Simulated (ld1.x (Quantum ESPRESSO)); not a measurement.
PBE PAW dataset for nobelium (No), scalar-relativistic all-electron reference.

ld1.x (Quantum ESPRESSO) 7.5 input, shortened:

```
&input
   title='No', zed=102., rel=1, dft='PBE', iswitch=3,
   config='[Rn] 5f14 6d0 7s1.5 7p0'
 /
 &inputp
   pseudotype=3, lpaw=.true., tm=.true., lloc=-1, rcloc=1.10,
   nlcc=.false.,
   which_augfun='PSQ', rmatch_augfun=0.90
 /
8
6S  1  0   2.00   0.00  1.65  2.10  0.0
7S  2  0   1.50   0.00  1.65  2.10  0.0
6P  2  1   6.00   0.00  2.45  2.80  0.0
7P  3  1   0.00   0.00  2.45  2.80  0.0
5D  3  2  10.00   0.00  1.15  1.35  0.0
6D  4  2   0.00   0.00  1.15  1.35  0.0
5F  4  3  14.00   0.00  0.80  0.85  0.0
5F  4  3   0.00   4.10  0.80  0.85  0.0
 &test
   configts(1)='5d10 5f14 6s2 6p6 6d0 7s1.5 7p0'
 /
```

All-electron outer shells of the reference configuration (PBE, scalar-relativistic, ld1.x):

```
shell  level (eV)  outermost node (bohr)  outermost maximum (bohr)
   5s     -477.17                   0.31                      0.52
   5p     -305.68                   0.35                      0.59
   5d     -149.85                   0.36                      0.65
   6s      -67.38                   0.64                      1.09
   6p      -28.97                   0.73                      1.35
   5f       -9.13                   0.36                      0.79
   7s       -6.85                   1.45                      3.00
   6d       -2.92                   0.88                      2.31
   7p       -2.85                   1.93                      4.54
```

Q: Is a potential produced?

A: No. ld1.x (Quantum ESPRESSO) 7.5 stopped with "new_paw_hamiltonian: negative rho": the spherical valence density built from the smooth waves and the augmentation charge turned negative at some radius.

The calculation behind this lasted 0.31 s of wall time on one thread (processor not recorded).
